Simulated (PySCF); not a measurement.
**[Hf(mal)]3+ at several levels of theory**

Computed with PySCF 2.14.0 (density fitting, no spin-orbit coupling) at the geometry relaxed with PBE0:

```xyz
9
[Hf(mal)]3+ (singlet)
Hf    0.0000    0.0000   -0.5231
O     1.2306    0.0000    0.8949
O    -1.2306    0.0000    0.8949
C     1.2191    0.0000    2.2403
C    -1.2191    0.0000    2.2403
C     0.0000    0.0000    2.9172
H     2.2184    0.0000    2.7170
H    -2.2184    0.0000    2.7170
H     0.0000    0.0000    4.0204
```

```tsv
level	basis	state	HOMO (eV)	gap (eV)	charge on Hf1 (e)	dipole about the centre of mass (D)	largest force component (eV/Å)
PBE0	Hf def2-SVP with ECP60, O def2-SVP, C def2-SVP, H def2-SVP	singlet	-23.71	3.58	2.17	5.37	0.01
PBE0	Hf def2-TZVP with ECP60, O def2-TZVP, C def2-TZVP, H def2-TZVP	singlet	-23.54	3.58	2.17	5.41	1.00
```

Charges are Mulliken's, which hang on the basis. The relaxation used the grid (50, 194), these runs (75, 302) or, all-electron (x2c bases, spin-free X2C Hamiltonian), (99, 590).

**Question.** A further run in the first row's basis gives HOMO (eV) -22.98, gap (eV) 2.04, charge on Hf1 (e) 2.06, dipole about the centre of mass (D) 6.12, largest force component (eV/Å) 0.95. Which level was it?
A. M06-L
B. BP86

**Answer.** B. The others give HOMO -22.81 eV (M06-L).

In the first row's basis the gap widens with exact exchange: 2.0 to 2.3 eV for BP86, M06-L (none); 3.6 eV for PBE0 (a fixed share).

Timing: 4 timed runs behind this (inputs of 9 atoms) needed 7.7 to 20 s of wall time each, on 2 threads of Arm Neoverse V1. The hosts were shared with other jobs.
